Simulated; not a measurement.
## Nudged elastic band run: H3O4Si, charge -1

input.yaml

```yaml
crystal:
  periodic: [false, false, false]
  atoms:
    - { symbol: O, position_ang: [-1.428525, 0.199402, 0.833174] }
    - { symbol: Si, position_ang: [-0.071451, 0.009624, 0.041923] }
    - { symbol: O, position_ang: [1.361871, 0.108114, 0.998494] }
    - { symbol: O, position_ang: [0.218466, 1.159125, -1.212658] }
    - { symbol: O, position_ang: [0.105289, -1.504204, -0.768195] }
    - { symbol: H, position_ang: [1.043764, 0.572816, 1.793366] }
    - { symbol: H, position_ang: [-0.675089, 1.511555, -1.374975] }
    - { symbol: H, position_ang: [-0.554335, -2.056444, -0.311108] }
total_charge: -1
basis:
  gaussian: { orbitals: def2-SVP }
hamiltonian:
  xc: pbe
  dispersion: d4
neb:
  order_check: false
  images: 5
  f_tol: 0.05
  max_iterations: 60
  initial_path: idpp
  final_atoms:
    - { symbol: O, position_ang: [-1.38351882, 0.49901833, 1.02005363] }
    - { symbol: Si, position_ang: [-0.13556549, -0.05384894, 0.22224628] }
    - { symbol: O, position_ang: [1.35722399, 0.13845045, 1.06098486] }
    - { symbol: O, position_ang: [0.04063497, 0.70698548, -1.33497018] }
    - { symbol: O, position_ang: [-0.02670611, -1.6954761, -0.28371356] }
    - { symbol: H, position_ang: [1.0842237, 0.67310011, 1.82901699] }
    - { symbol: H, position_ang: [-0.66240287, 1.3816707, -1.28891382] }
    - { symbol: H, position_ang: [-0.27389938, -1.64991203, -1.2246832] }
```

Run as:

```bash
$ dft run input.yaml --threads 1 --pin off --max-ram 2048MiB --backend cpu --events-out ev --progress --plain --runs-dir out
```

Output, in part (warnings, iteration lines, the closing report on the highest movable image, with atoms numbered from 0):

```
NEB end point (image 0): max|allowed force component| = 1.071e-2 eV/Å (the criterion of neb.relax_end_points is 1.000e-2)
NEB end point (image 6): max|allowed force component| = 8.418e-3 eV/Å (the criterion of neb.relax_end_points is 1.000e-2)
NEB iter   1: max|band force component| = 9.439e-1 eV/Å  barrier→ = 0.0848 eV  barrier← = 0.1071 eV  Δτ_max = 0.0595 Å  (183 SCF iters)
NEB iter   2: max|band force component| = 4.949e-1 eV/Å  barrier→ = 0.0323 eV  barrier← = 0.0546 eV  CI = image 2  Δτ_max = 0.0762 Å  (140 SCF iters)
NEB iter   3: max|band force component| = 8.512e-2 eV/Å  barrier→ = 0.0119 eV  barrier← = 0.0342 eV  CI = image 2  Δτ_max = 0.0205 Å  (138 SCF iters)
NEB iter   4: max|band force component| = 9.215e-2 eV/Å  barrier→ = 0.0103 eV  barrier← = 0.0326 eV  CI = image 2  Δτ_max = 0.0103 Å  (138 SCF iters)
NEB iter   5: max|band force component| = 4.318e-2 eV/Å  barrier→ = 0.0096 eV  barrier← = 0.0319 eV  CI = image 2  Δτ_max = 0.0205 Å  (139 SCF iters)
NEB iter   6: max|band force component| = 3.408e-2 eV/Å  barrier→ = 0.0085 eV  barrier← = 0.0308 eV  CI = image 2  Δτ_max = 0.0409 Å  (28 SCF iters)
NEB iter   7: max|band force component| = 8.533e-2 eV/Å  barrier→ = 0.0067 eV  barrier← = 0.0290 eV  CI = image 2  Δτ_max = 0.0816 Å  (28 SCF iters)
NEB iter   8: max|band force component| = 6.986e-2 eV/Å  barrier→ = 0.0044 eV  barrier← = 0.0268 eV  CI = image 1  Δτ_max = 0.0816 Å  (137 SCF iters)
NEB iter   9: max|band force component| = 4.657e-2 eV/Å  barrier→ = 0.0047 eV  barrier← = 0.0270 eV  CI = image 1  Δτ_max = 0.0000 Å  (274 SCF iters)
Total energy: -16098.47691006 eV, -591.6081145052 hartree
Atom 0 at    -1.398655     0.144147     0.835961 Å, force     0.026014    -0.014762    -0.011854 eV/Å
Atom 1 at    -0.038164    -0.011953     0.039822 Å, force    -0.020805     0.017295     0.005639 eV/Å
Atom 2 at     1.396810     0.291499     0.945639 Å, force     0.028342     0.002548     0.006752 eV/Å
Atom 3 at     0.094956     1.051949    -1.316737 Å, force     0.004180    -0.021146     0.003679 eV/Å
Atom 4 at     0.256138    -1.581599    -0.614665 Å, force    -0.033793     0.021129    -0.006141 eV/Å
Atom 5 at     1.037325     0.659126     1.772778 Å, force    -0.014203    -0.001174     0.007503 eV/Å
Atom 6 at    -0.777517     1.486064    -1.286634 Å, force    -0.003624     0.004441    -0.008266 eV/Å
Atom 7 at    -0.570902    -2.039245    -0.376142 Å, force     0.013888    -0.008331     0.002688 eV/Å
Dipole moment:    -0.021947     0.028461    -0.006768 e Å
```

The forces met the threshold. The band force fell under the threshold earlier too, but the program's further tests of the path sent the band on. The top lies less than 8 meV above the higher end, about what the thresholds resolve: that end is a shoulder or a very shallow well. A vibrational analysis at the climbing image gives one clearly imaginary mode, 125i cm⁻¹: a first-order saddle point. Limits of this set-up: an anion without diffuse functions, the dipole of an ion depends on the origin.

Final band (atoms are numbered from 1 in the order of the input):

```
image  path coordinate (Å)  energy (eV)  dihedral O4–Si2–O5–H8 (°)
    0                 0.00        0.000                       -146
    1                 0.31        0.005                       -122
    2                 0.62        0.002                       -107
    3                 0.92        0.002                        -86
    4                 1.23       -0.004                        -64
    5                 1.53       -0.015                        -43
    6                 1.83       -0.022                        -22
```

Run time: 55 s on 1 CPU thread of a shared host.
